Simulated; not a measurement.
# One arrangement of a pair

The pair of C4H4S (SMILES c1ccsc1, atoms 1–9) and C3H6O2 (SMILES COC(C)=O, atoms 10–20), both closed shells, in one local arrangement (a lower one may exist), relaxed at PBE0-D4/def2-TZVP:

C1  (-0.286, -0.579, -3.332)
C2  (-1.066, 0.402, -2.669)
C3  (-0.440, 0.918, -1.574)
S4  (1.096, 0.211, -1.351)
C5  (0.916, -0.787, -2.722)
H6  (-0.602, -1.107, -4.222)
H7  (-2.051, 0.713, -2.992)
H8  (-0.792, 1.658, -0.871)
H9  (1.702, -1.467, -3.011)
C10  (-1.404, -0.909, 1.618)
O11  (-0.098, -0.708, 2.151)
C12  (0.366, 0.543, 2.086)
C13  (1.765, 0.631, 2.610)
O14  (-0.268, 1.465, 1.641)
H15  (-2.126, -0.259, 2.115)
H16  (-1.415, -0.700, 0.547)
H17  (-1.641, -1.954, 1.802)
H18  (1.869, 0.064, 3.536)
H19  (2.032, 1.673, 2.764)
H20  (2.443, 0.191, 1.875)
(Å)

Program: an electronic-structure code. Basis: def2-TZVPPD, with def2-QZVPPD for the basis limit. Cores are frozen in the correlated methods. B3LYP uses VWN-RPA correlation. Extrapolation: Hartree–Fock as exp(−7.88 √X), correlation as X^−2.97. Interaction energies count from these two fragments, frozen as in the pair, with the counterpoise correction; negative means bound.

Q: What is the interaction energy by CCSD(T) at an estimated basis limit (MP2 extrapolated from triple and quadruple zeta, plus CCSD(T) − MP2 in triple zeta)? (To be estimated.)

A: The calculation gives: -16.4 kJ/mol. Hartree–Fock alone gives 0.6 kJ/mol at the basis limit, so without correlation the pair would not bind at this distance. It counts from the two fragments frozen as in the pair.

The same quantity by other methods in triple zeta, and each one's difference from that estimate:
```
   method  E_int (kJ/mol)  difference
   PBE-D4           -16.7        -0.3
revPBE-D4           -16.6        -0.1
  BLYP-D4           -16.8        -0.3
r2SCAN-D4           -16.0         0.4
   B97M-V           -16.1         0.3
  PBE0-D4           -16.8        -0.4
 B3LYP-D4           -17.5        -1.0
 HSE06-D4           -16.6        -0.1
  wB97X-V           -16.5        -0.1
  wB97M-V           -16.6        -0.2
   B2PLYP            -7.4         9.1
       HF             0.7        17.1
      MP2           -16.7        -0.2
     CCSD           -12.1         4.3
  CCSD(T)           -14.9         1.6
```
Differences are method less estimate.

Q: Which atoms make the shortest contact between the fragments?

A: H8 and O14, 2.57 Å apart.

Basis-set superposition shift (counterpoise-corrected less uncorrected): CCSD(T) 5.1; MP2 5.1; HF 0.5; PBE0-D4 0.5; wB97M-V 0.6 kJ/mol.

No T1 diagnostic of these runs exceeds 0.015. The restricted Hartree–Fock reference is unstable towards an unrestricted one at one or more of these structures.

For scale, one of the runs: CCSD(T)/def2-TZVPPD, 560 basis functions, launched by `dft run in.yaml --threads 10 --pin off --events-out ev --progress --plain --max-ram 110592MiB --backend cuda --devices 0, --max-vram 75GiB`. The run took 43 s on 10 CPU threads of an AMD EPYC 7R13 and one NVIDIA H100 (shared host), with 1.7 GiB of host memory at its peak.
